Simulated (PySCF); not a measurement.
ClK, charge -1, doublet, at the geometry of the source list (a state made from the parent by changing its charge; the spin is typed, not shown lowest).

PySCF was given this input:
```python
from pyscf import gto, scf, dft, solvent

mol = gto.Mole()
mol.atom = '''
    K    -0.77170000   -0.72380000   -0.74420000
    Cl    0.77170000    0.72380000    0.74420000
'''
mol.basis = '6-31g*'
mol.charge = -1
mol.spin = 1
mol.verbose = 4
mol.build()

mf = dft.UKS(mol)
mf.xc = 'b3lyp'
mf = mf.PCM()
mf.with_solvent.method = 'IEF-PCM'
mf.with_solvent.eps = 7.4257
mf.with_solvent.lebedev_order = 11
mf.kernel()
mf.analyze()
```

Task: What does this run give for the <S^2>, nuclear repulsion energy, total energy, HOMO energy, number of basis functions?

Result: 
The <S^2> is 0.750, the nuclear repulsion energy is 66.0685 Eh and the total energy comes out as -1060.2473 Eh. The HOMO energy comes out as -1.89 eV and the number of basis functions is 40.

These values belong to the state on which the SCF converged, which isn't shown to be the lowest.
